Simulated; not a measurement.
Results at the PBE0-D4/def2-TZVP geometry: HOMO energy (PBE/def2-TZVPP) -6.36 eV; LUMO energy (ωB97M-V/def2-TZVPP) 1.23 eV; LUMO energy (PBE0/def2-TZVPP) -0.36 eV.

Q: Which molecule gave them?
A. `FC1[SiH2]C[SiH2]1`
B. `[CH3][Sb]([SiH3])[SH]`
C. `OCOB[SeH]`
D. `F[C@H]1C[Si@H]1[SiH3]`

A: A. The others give `F[C@H]1C[Si@H]1[SiH3]`: -5.79, 1.33, -0.42; `OCOB[SeH]`: -6.34, 1.57, -0.34; `[CH3][Sb]([SiH3])[SH]`: -5.85, 0.64, -1.10.

Wall times of runs on species here: PBE0-D4/def2-TZVP relaxation (4 runs), 13 to 45 s each. They ran on 4 threads of various Arm Neoverse and Intel Xeon processors. Shared hosts; development build.
